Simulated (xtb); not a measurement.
xtb input:

```bash
xtb mol.xyz --gfn 2 --ohess tight --chrg 0 --uhf 1
```
mol.xyz:
```
4

Ti    -0.01263521    -0.01865963    -0.01255486
F     -1.40260166    -0.86791061     0.01156802
F     -0.00079810     1.59226173    -0.68093715
F      1.39820480    -0.68895488     0.60423081
```

Question: Which total energy does the run end on?

Answer: -16.01416 Eh (GFN2-xTB).
